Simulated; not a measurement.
Isolated molecules relaxed with PBE0-D4/def2-TZVP; ΔE leaves out vibrations. CCSD(T)/CBS is the MP2 limit (def2-TZVPP, def2-QZVPP) plus CCSD(T) − MP2 in def2-TZVPP, frozen cores. This one scheme is used for every species, atoms too. Functionals use def2-TZVPP. Open shells (•) are unrestricted, without spin–orbit coupling. Spin–orbit coupling would lower the free atoms: a little for C, F.

Reaction (atomization): `Fc1cccnc1` → 5 C• + F• + 4 H• + N•

`Fc1cccnc1`:

```xyz
11

F     0.268   -1.936    1.664
C     0.165   -0.968    0.749
C    -0.483    0.208    1.060
C    -0.556    1.170    0.067
C     0.018    0.904   -1.168
N     0.640   -0.235   -1.454
C     0.713   -1.161   -0.507
H    -0.911    0.353    2.045
H    -1.051    2.116    0.248
H    -0.024    1.641   -1.963
H     1.221   -2.092   -0.741
```

CCSD(T)/CBS gives +5195.5 kJ/mol.

**Question.** Another level gave +5475.4 kJ/mol. Which?
A. B97M-V/def2-TZVPP
B. PBE-D4/def2-TZVPP
C. r2SCAN0/def2-TZVPP
D. CCSD/def2-TZVPP

**Answer.** B. PBE-D4 5475.4, r2SCAN0 5136.6, CCSD/def2-TZVPP 4937.6, B97M-V 5247.2 kJ/mol.

Largest T1 diagnostic among the species: 0.012.

Leaving LDA and LC-ωPBE aside and taking each functional with its dispersion term where it has one, the values, not all of them listed here, spread over 456.9 kJ/mol, from BHLYP-D4 to PBE-D4. LDA lies +707.3 kJ/mol from PBE without D4, its usual overbinding. At CCSD(T), def2-SVP lies −210.3 kJ/mol from the extrapolated value and def2-TZVPP −139.6 kJ/mol: correlation converges slowly with the basis, and small sets miss more of it in the bonded molecule than in its fragments.

For atomizations the MP2-based limit and the directly extrapolated one differ by several kJ/mol either way, and by 10 to 25 for some Ge, Se and Sn compounds, so smaller differences from it don't rank the levels.

Wall-clock times of runs on species here (11 atoms): PBE-D4/def2-TZVPP single point, 2.5 s; PBE0-D4/def2-TZVPP single point, 2.8 s; B97M-V/def2-TZVPP single point, 7.5 s; CCSD(T)/def2-SVP single point, 9 s; MP2/def2-QZVPP single point, 27 s; CCSD(T)/def2-TZVPP single point, 3.7 min. They ran on 4 threads of AMD EPYC 7B13. The hosts were shared, and the program was a development build.
